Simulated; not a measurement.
The protactinium ion Pa47+, configuration [Kr] 4d8.

All-electron calculation, scalar-relativistic Kohn-Sham, PBE, spin-polarised, spherical densities, finite nucleus; open shells are filled with parallel spins first (spin-orbit coupling, left out, can overturn this in heavy ions); Fermi nuclear charge, rms radius 5.6995 fm. Program: a radial shooting solver on a logarithmic mesh with Libxc functionals.

Energy parts (hartree):
total: -25707.7869
kinetic: 30305.2529
electron-nucleus: -61209.4631
Hartree: 5567.0102
exchange-correlation: -370.5868

Orbitals (lengths in bohr, moments of r in powers of bohr; r(max) is where P^2 peaks):
| orbital | occ. | eigenvalue (hartree) | r(max) | <1/r> |
|---|---|---|---|---|
| 1s up | 1 | -4230.522 | 0.008291 | 120.2 |
| 1s down | 1 | -4230.520 | 0.008291 | 120.2 |
| 2s up | 1 | -854.5661 | 0.04913 | 28.33 |
| 2s down | 1 | -854.4631 | 0.04913 | 28.34 |
| 2p up | 3 | -726.6661 | 0.04184 | 23.82 |
| 2p down | 3 | -726.5781 | 0.04184 | 23.82 |
| 3s up | 1 | -274.8360 | 0.1385 | 10.55 |
| 3s down | 1 | -274.7861 | 0.1385 | 10.55 |
| 3p up | 3 | -239.0279 | 0.1408 | 9.276 |
| 3p down | 3 | -238.9724 | 0.1408 | 9.277 |
| 3d up | 5 | -207.9270 | 0.1149 | 8.610 |
| 3d down | 5 | -207.8412 | 0.1149 | 8.610 |
| 4s up | 1 | -121.3404 | 0.2979 | 4.959 |
| 4s down | 1 | -121.1121 | 0.2979 | 4.958 |
| 4p up | 3 | -108.4852 | 0.3133 | 4.470 |
| 4p down | 3 | -108.2622 | 0.3133 | 4.467 |
| 4d up | 5 | -96.21663 | 0.3090 | 4.149 |
| 4d down | 3 | -95.99216 | 0.3091 | 4.148 |

The highest occupied level is 4d down at -2612.1 eV. The spin density at the nucleus is -48.05 e/bohr^3 (1s -5.75, 2s -56.72, 3s 2.33, 4s 12.09). For comparison, the ionisation energy in NIST's Atomic Spectra Database is 2620 eV (theoretical). In exact Kohn-Sham theory the highest level is minus the ionisation energy, but local and semilocal functionals leave it too shallow, through self-interaction and a potential that decays too fast; potentials with the right tail come closer. The density falls to 0.001 e/bohr^3 at r = 0.90 bohr. The electron density at the nucleus is 6.295e+06 e/bohr^3 (large components only). Summed over all electrons, <r^2> = 2.309 bohr^2, which gives a Langevin (diamagnetic) susceptibility term of -1.83 x 10^-6 cm^3/mol.

Run time: the calculation behind this took 0.2 s (wall time) on one thread (processor not recorded).
